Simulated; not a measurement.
C₂H₅F₃NNb⁻, that is Nb(NEt)F3 with one electron more. The state is a doublet with charge -1. Geometry PBE-D4/def2-SVP, that of the neutral singlet; atoms count from 1.

```tsv
atom	x (Å)	y (Å)	z (Å)
Nb1	-0.684	0.806	1.931
N2	-0.454	0.392	0.243
C3	-0.217	0.018	-1.116
C4	0.970	-0.940	-1.263
H5	-1.140	-0.452	-1.530
H6	-0.042	0.938	-1.721
H7	1.124	-1.208	-2.327
H8	1.901	-0.473	-0.884
H9	0.795	-1.873	-0.690
F10	-2.172	1.962	2.007
F11	0.905	1.645	2.502
F12	-0.988	-0.814	2.848
```

In the def2 sets Nb takes a core potential; there is no spin–orbit coupling. The highest occupied level of the charge -1 doublet lies above zero (up to 2.07 eV). By energy differences it is unbound by 0.26 eV (vertical, to the charge 0 singlet, at PBE0-D4/def2-TZVPD) and held by the finite basis.

Estimate the Mulliken populations from the PBE0/def2-TZVPD orbitals of the program.


```csv
atom,charge (e),spin (α − β),d electrons
Nb1,2.11,0.98,2.77
N2,-0.70,-0.16,–
C3,-0.40,0.09,–
C4,-0.93,0.33,–
H5,0.18,-0.04,–
H6,0.18,-0.04,–
H7,0.40,-0.15,–
H8,0.16,-0.02,–
H9,0.16,-0.02,–
F10,-0.73,0.02,–
F11,-0.71,0.00,–
F12,-0.71,0.00,–
```
Mulliken values and Mayer orders depend strongly on the basis. With diffuse functions, as here, like atoms can get unlike values, and bond orders can come out too low or too high.

Where does the spin sit?

Summed by element: Nb 0.98, N -0.16, C 0.43, H -0.27, F 0.01, of 1 unpaired in all. Largest on single atoms: Nb1 0.98, C4 0.33, N2 -0.16.

And the Mayer bond orders between bonded heavy atoms (over 0.3)?

Nb1–N2 1.25 (1.75 Å); Nb1–F10 0.35 (1.89 Å); Nb1–F11 0.40 (1.89 Å); Nb1–F12 0.40 (1.89 Å); N2–C3 0.68 (1.43 Å); C3–C4 1.00 (1.53 Å). Values over 0.3 also appear between atoms too far apart for a bond (Nb1–C4 0.43 at 4.00 Å); they arise where an orbital or an unpaired electron spreads over both atoms.
